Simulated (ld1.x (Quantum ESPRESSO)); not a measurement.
# PBEsol RRKJ dataset for astatine (At), scalar-relativistic all-electron reference.

- Element: At (Z = 85)
- Generator: ld1.x (Quantum ESPRESSO) 7.5
- Type: norm-conserving RRKJ (Kleinman–Bylander form)
- Functional: PBEsol
- Relativity: scalar-relativistic
- Frozen core: [Xe] 4f14 5d10
- Valence charge: 7
- Reference configuration: 6s2 6p5
- Partial waves: 6p (bound): rc 1.65 bohr; 6d channel at 0.2 Ry: rc 1.70 bohr; 6s (bound): rc 1.50 bohr
- Local potential: the s channel
- Core correction: none

(1) Does this generation succeed?

## Answers

(1) No. ld1.x (Quantum ESPRESSO) 7.5 stopped with "compute_chi: n is too large": the Bessel-function wave could not be built (negative determinant in compute_phi), and the routine for χ then failed on it.

Run time: the calculation behind this lasted 0.11 s of wall time on one thread (processor not recorded).
